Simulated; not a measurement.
Isomers of C$_{3}$H$_{5}$FOSi, relaxed with PBE0-D4/def2-TZVP; electronic energies, one conformer each and not always the lowest. Functionals use def2-TZVPP; CBS adds triple-zeta CCSD(T) − MP2 to the MP2 limit of def2-TZVPP and def2-QZVPP.

Order them by energy at frozen-core CCSD(T)/CBS, lowest first. (Best estimate.)
A. `FC1=CO[SiH2]C1`
B. `C/C(F)=C1\O[SiH2]1`
C. `CC1(F)[SiH2]C1=O`
D. `C#C[SiH](F)OC`
E. `O[SiH]1CC=C1F`

D (0.0 kJ/mol), E (121.7 kJ/mol), A (139.6 kJ/mol), B (294.6 kJ/mol), C (401.6 kJ/mol).

How do ωB97M-V, B3LYP, HF/CBS(def2), MP2/CBS(def2) place them (kJ/mol, against `C#C[SiH](F)OC`)? (Best estimate.)

The calculation gave: 
```json
{"isomer": "`C/C(F)=C1\\O[SiH2]1`", "ωB97M-V": "272.7", "B3LYP": "272.4", "HF/CBS(def2)": "335.8", "MP2/CBS(def2)": "306.7"}
{"isomer": "`O[SiH]1CC=C1F`", "ωB97M-V": "104.0", "B3LYP": "120.2", "HF/CBS(def2)": "156.4", "MP2/CBS(def2)": "127.3"}
{"isomer": "`FC1=CO[SiH2]C1`", "ωB97M-V": "119.1", "B3LYP": "130.9", "HF/CBS(def2)": "163.2", "MP2/CBS(def2)": "152.4"}
{"isomer": "`CC1(F)[SiH2]C1=O`", "ωB97M-V": "378.1", "B3LYP": "377.1", "HF/CBS(def2)": "459.4", "MP2/CBS(def2)": "418.8"}
```

B3LYP here is the variant with VWN-RPA as its local correlation; programs differ in this.

Wall times of runs on species here (11 atoms): PBE0-D4/def2-TZVPP single point (5 runs), 2.6 to 4 s each; wB97M-V/def2-TZVPP single point (5 runs), 11 to 17 s each; PBE0-D4/def2-TZVP relaxation (5 runs), 29 to 80 s each; CCSD(T)/def2-TZVPP single point (5 runs), 3.4 to 5.6 min each. They ran on 4 threads of Arm Neoverse V1 or Arm Neoverse V2. The hosts were shared with other jobs. The program was a development build.
